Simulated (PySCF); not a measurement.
Several orderings of computed values.

All species are isolated and taken at one optimised geometry, non-relativistic unless stated; the electronic structure was computed with PySCF and density fitting.

The conformers computed, where there is a choice (atom-mapped SMILES and torsion angles):
- `[CH2:1]=[CH:2][c:3]1[cH:4][cH:5][p:6]([CH3:7])[cH:8]1`: C1–C2–C3–C4 -5°
- `[cH:1]1[cH:2][cH:3][p:4]([CH:5]2[CH2:6][CH2:7]2)[cH:8]1`: C3–P4–C5–C6 169°
- `[CH2:1]=[CH:2][SiH2:3][PH:4][SiH2:5][F:6]`: C1–C2–Si3–P4 -141°, C2–Si3–P4–Si5 167°, Si3–P4–Si5–F6 -173°
- `[CH2:1]=[CH:2][c:3]1[cH:4][cH:5][c:6]([CH3:7])[pH:8]1`: C1–C2–C3–C4 -176°
- `[F:1]/[C:2]([SiH3:3])=[CH:4]\[SiH2:5][PH2:6]`: C2–C4–Si5–P6 84°, H–P6–Si5–C4 -169°, H–P6–Si5–C4 -76°
- `[CH2:1]=[CH:2][CH:3]=[C:4]=[P:5][CH:6]1[CH2:7][CH2:8]1`: C1–C2–C3–C4 -177°, C4–P5–C6–C7 36°
- `[F:1][Si@H:2]([PH2:3])/[CH:4]=[CH:5]\[SiH3:6]`: F1–Si2–C4–C5 -165°, H–P3–Si2–F1 165°, H–P3–Si2–F1 72°
- `[CH3:1][C:2](=[O+:3])[CH2:4][C@@H:5]([CH3:6])[CH2:7][F:8]`: C1–C2–C4–C5 -165°, C2–C4–C5–C6 -171°, C4–C5–C7–F8 -55°
- `[CH3:1][C:2]#[C:3][CH2:4][Si@H:5]([CH2:6][Cl:7])[O:8][CH2:9][CH3:10]`: C3–C4–Si5–C6 -67°, C4–Si5–C6–Cl7 175°, C4–Si5–O8–C9 176°, Si5–O8–C9–C10 -153°
- `[H]/[N:1]=[CH:2]\[CH2:3][S:4](=[O:5])(=[O:6])[O-:7]`: N1–C2–C3–S4 82°, C2–C3–S4–O5 54°

Question: Rank by lowest triplet excitation (Tamm–Dancoff), lowest first (TDA B3LYP/def2-SVPD at GFN2-xTB geometries).
A. `F/C([SiH3])=C\[SiH2]P`
B. `C=Cc1ccp(C)c1`
C. `C=Cc1ccc(C)[pH]1`
D. `C=C[SiH2]P[SiH2]F`
E. `n1c([SiH3])ncn1[SiH3]`
F. `C1=CP(C2CC2)C=C1`

Answer: C (2.30 eV), B (2.70 eV), F (2.93 eV), A (4.02 eV), D (4.34 eV), E (4.66 eV).

By how much do the two ends of that ranking differ?

By 2.36 eV, between `[SiH3]c1ncn([SiH3])n1` and `C=Cc1ccc(C)[pH]1`.

Question: Rank by dipole moment, highest first (B3LYP/def2-SVPD at GFN2-xTB geometries).
A. `C=Cc1ccp(C)c1`
B. `C=CC=C=PC1CC1`
C. `[SiH3]c1ncn([SiH3])n1`
D. `C=C[SiH2]P[SiH2]F`
E. `F[Si@H](P)/C=C\[SiH3]`
F. `F/C([SiH3])=C\[SiH2]P`

Answer: C (3.07 D), D (2.65 D), E (1.90 D), B (1.45 D), F (1.26 D), A (1.07 D).

Question: Rank by smallest rotational constant, lowest first (GFN2-xTB).
A. `CC(=[O+])C[C@@H](C)CF` [radical]
B. `c1ccp(C2CC2)c1`
C. `[H]/N=C\CS(=O)(=O)[O-]`
D. `C=Cc1ccp(C)c1`
E. `C=C[SiH2]P[SiH2]F`
F. `[SiH3]c1ncn([SiH3])n1`
G. `C(=C(\[SiH3])F)/[SiH2]P`
H. `CC#CC[Si@H](CCl)OCC`

Answer: H (0.353 GHz), E (0.632 GHz), G (0.719 GHz), F (0.822 GHz), D (0.946 GHz), B (1.074 GHz), A (1.129 GHz), C (1.723 GHz).

Question: Rank by static isotropic polarisability, highest first (B3LYP/def2-SVPD at GFN2-xTB geometries).
A. `c1p(ccc1C=C)C`
B. `F[Si@H](P)/C=C\[SiH3]`
C. `C=C[SiH2]P[SiH2]F`
D. `C=CC=C=PC1CC1`
E. `[SiH3]c1ncn([SiH3])n1`

Answer: D (120.3 au), A (113.9 au), C (107.5 au), B (104.1 au), E (95.4 au).

Give the two extremes of that set as polarisability volumes in Å³.

`[SiH3]c1ncn([SiH3])n1`: 14.14 Å³; `C=CC=C=PC1CC1`: 17.82 Å³.

Question: Rank by lowest singlet excitation, highest first (TDDFT B3LYP/def2-SVPD at GFN2-xTB geometries).
A. `C=C[SiH2]P[SiH2]F`
B. `F/C([SiH3])=C\[SiH2]P`
C. `[SiH3]C1=NN([SiH3])C=N1`
D. `C=Cc1ccp(C)c1`
E. `C=CC1=CC=C(C)P1`
F. `c1ccp(C2CC2)c1`
G. `F[Si@H](P)/C=C\[SiH3]`

Answer: C (5.69 eV), A (5.47 eV), B (5.25 eV), G (5.11 eV), F (4.45 eV), D (4.20 eV), E (3.80 eV).

Question: Rank by electronic spatial extent ⟨r²⟩ about the centre of nuclear charge, highest first (B3LYP/def2-SVPD at GFN2-xTB geometries).
A. `F/C([SiH3])=C\[SiH2]P`
B. `[SiH3]c1ncn([SiH3])n1`
C. `C=CC1=CP(C)C=C1`
D. `F[Si@H](P)/C=C\[SiH3]`
E. `C=CC=C=PC1CC1`
F. `c1ccp(C2CC2)c1`

Answer: A (1622 bohr²), E (1495 bohr²), D (1415 bohr²), B (1378 bohr²), C (1283 bohr²), F (1166 bohr²).

Give the two extremes of that set in Å².

`c1ccp(C2CC2)c1`: 326 Å²; `F/C([SiH3])=C\[SiH2]P`: 454 Å².

Cost: 11 timed runs behind this (inputs of 11 to 23 atoms) took 14 s to 3.8 min of wall time each (median 58 s), on one thread of various AMD EPYC, Arm Neoverse and Intel Xeon processors (where recorded). Some hosts were shared with other jobs.
